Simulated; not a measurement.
Reactions of ClF$_{2}$NbO, SMILES `[O]=[Nb]([F])([F])[Cl]`.

Gas-phase electronic energies from the program, PBE0-D4/def2-TZVP geometries. CBS: MP2 limit from def2 TZ/QZ plus the TZ coupled-cluster correction, frozen cores. This one scheme is used for every species. Functionals use def2-TZVPP. Elements past krypton have def2 core potentials. For Cd, Nb, W outer-core shells are correlated without core-valence functions, which leaves a few kJ/mol of doubt a bond. Each species was taken in one conformer, which may not be the lowest.

| reaction | CCSD(T)/CBS(def2) (kJ/mol) |
| --- | --- |
| `[O]=[Nb]([F])([F])[Cl]` + `C[CH2][Cd][OH]` → `[O]=[Nb]([OH])([F])[Cl]` + `C[CH2][Cd][F]` | -19 |
| `[O]=[Nb]([F])([F])[Cl]` + H–F → `[O]=[Nb]([F])([F])[F]` + HCl | ? |
| `[O]=[Nb]([F])([F])[Cl]` + H₂O → `[O]=[Nb]([OH])([F])[F]` + HCl | 19 |
| `[O]=[Nb]([F])([F])[Cl]` + `CS[Si](F)(Cl)Cl` → `[O]=[Nb]([F])([Cl])[Cl]` + `CS[Si](F)(F)Cl` | -44 |
| `[O]=[Nb]([F])([F])[Cl]` + `[O]=[W](=[O])([OH])[F]` → `[O]=[Nb]([OH])([F])[F]` + `[O]=[W](=[O])([F])[Cl]` | -5 |
| `[O]=[Nb]([F])([F])[Cl]` + HCl → `[O]=[Nb]([F])([Cl])[Cl]` + H–F | 2 |
| `[O]=[Nb]([F])([F])[Cl]` + H₂O → `[O]=[Nb]([OH])([F])[Cl]` + H–F | ? |

Question: Fill in the missing values. (Best estimate.)

Answer: Computed: `[O]=[Nb]([F])([F])[Cl]` + H–F → `[O]=[Nb]([F])([F])[F]` + HCl: -3.8 kJ/mol; `[O]=[Nb]([F])([F])[Cl]` + H₂O → `[O]=[Nb]([OH])([F])[Cl]` + H–F: +20.3 kJ/mol.

Largest T1 diagnostic: 0.023, for `[O]=[W](=[O])([OH])[F]`.

Wall times of runs on species here (2 to 10 atoms): PBE0-D4/def2-TZVPP single point (14 runs), 0.15 to 10 s each on 2 to 4 threads; CCSD(T)/def2-TZVPP single point (14 runs), 0.25 s to 4.6 min each on 2 to 4 threads, plus one NVIDIA H100 GPU for one of the runs. They ran on various AMD EPYC and Arm Neoverse processors (where recorded). Some hosts and some GPUs were shared, and the program was a development build.
